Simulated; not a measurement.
Reactions of CH$_{6}$BFOSi, SMILES `CBO[SiH2]F`.

Isolated molecules relaxed with PBE0-D4/def2-TZVP; ΔE leaves out vibrations. CCSD(T)/CBS adds triple-zeta CCSD(T) − MP2 to the extrapolated MP2 energy (def2 sets, frozen cores). This one scheme is used for every species. For V outer-core shells are correlated without core-valence functions, which leaves a few kJ/mol of doubt a bond. Scalar relativity is left out up to krypton. Each species was taken in one conformer, which may not be the lowest. Close contacts that the SMILES don't draw, and that count in the energies: B···O 1.95 Å in `O=CB[SiH2]F`.

(1) Order these by ΔE at CCSD(T)/CBS, lowest first. (Estimate.)
A. `CBO[SiH2]F` + `C[SiH2]N` → `CBN[SiH2]C` + `O[SiH2]F`
B. `CBO[SiH2]F` + `C1C[SiH2]1` → `F[SiH2]C1C[SiH2]1` + `CBO`
C. `CBO[SiH2]F` + `CN(C)[SiH2]O` → `CBN(C)C` + `O[SiH2]O[SiH2]F`
D. `CBO[SiH2]F` + `[NH]=[V]([NH2])([OH])[OH]` → `C[N]=[V]([NH2])([OH])[OH]` + `BO[SiH2]F`
E. `CBO[SiH2]F` + `CBC=O` → `O=CB[SiH2]F` + `CBOC`
F. `CBO[SiH2]F` + CH₃OH → `CBOC` + `O[SiH2]F`
G. `CBO[SiH2]F` + `CB(N)S` → `CSB(C)N` + `BO[SiH2]F`
H. `CBO[SiH2]F` + `CCS` → `CBSCC` + `O[SiH2]F`

Largest T1 diagnostic: 0.030, for `[NH]=[V]([NH2])([OH])[OH]`, so its coupled-cluster energy is less sure.

Answers

(1) C (-74.5 kJ/mol), F (-14.1 kJ/mol), A (0.0 kJ/mol), H (+36.2 kJ/mol), D (+54.1 kJ/mol), G (+66.3 kJ/mol), B (+80.2 kJ/mol), E (+224.0 kJ/mol).

Wall-clock times of runs on species here: PBE0-D4/def2-TZVP vibrational analysis (16 runs), 29 s to 5.1 min each. They ran on 2 to 4 threads of various AMD EPYC, Arm Neoverse and Intel Xeon processors (where recorded), plus one NVIDIA H100 GPU for one of the runs. Some shared hosts and GPUs; development build.
